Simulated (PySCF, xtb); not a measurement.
CH6MoN2OS, SMILES [O](C)[Mo]([SH])(=[NH])=[NH], multiplicity 1. One conformer was computed; it need not be the lowest.

Harmonic wavenumbers (cm⁻¹) from GFN2-xTB (xtb) at its own minimum, in rising order: 39, 72, 81, 143, 162, 192, 240, 248, 260, 306, 435, 504, 543, 584, 669, 688, 945, 1003, 1137, 1140, 1165, 1406, 1455, 1459, 2351, 2870, 2878, 2901, 3405, 3411.

Task: What does PBE0-D3(BJ)/def2-SVP run with PySCF give at its own minimum? (The exact figures need the calculation; the answer reports its results.)

Result: 45, 95, 102, 160, 173, 230, 261, 289, 294, 363, 396, 576, 605, 651, 680, 754, 1006, 1037, 1166, 1172, 1205, 1458, 1464, 1468, 2704, 3018, 3112, 3123, 3624, 3647. Paired by order, the mean absolute difference is 75 cm⁻¹ and the zero-point energies are 46.7 and 49.9 kcal/mol.
